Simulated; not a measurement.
Spin states of BH2 (charge -1) ([BH2-]). Each multiplicity (1, 3) was relaxed separately, from its own r2SCANh/def2-TZVPD geometry; that of the singlet:

```xyz
3

B     -0.0122     0.4484     0.0017
H     -1.0190    -0.2522    -0.0022
H      1.0312    -0.1962     0.0005
```

Charge -1. Energies are electronic, without zero-point terms. Only these multiplicities were tried. The multiplicity alone is fixed; the spatial state is the one that the search reached.

What spin state does frozen-core CCSD(T)/def2-TZVPD (restricted for the singlet, unrestricted otherwise) prefer here?

Singlet < triplet. The singlet lies lowest; the triplet follows 0.6 kcal/mol above it (close enough that another level of theory or basis may reverse it).

| state | ΔE (kcal/mol) | <S²> of the reference | point group | bonding | Hessian |
|---|---|---|---|---|---|
| singlet | 0.0 | 0.00 | C2v | same bonds | minimum |
| triplet | 0.6 | 2.01 | C2v | same bonds | minimum |

- singlet: Bonds (Å): B1–H2 1.249, B1–H3 1.249; angles (°): H2–B1–H3 102.3.
- triplet: Bond lengths (Å): B1–H2 1.212, B1–H3 1.212; angles (°): H2–B1–H3 127.8.

singlet: The log notes that the restricted HF determinant, a minimum among restricted ones, is lowered by spin polarisation, as is common in HF with low-lying triplets, stretched bonds or diradicals.
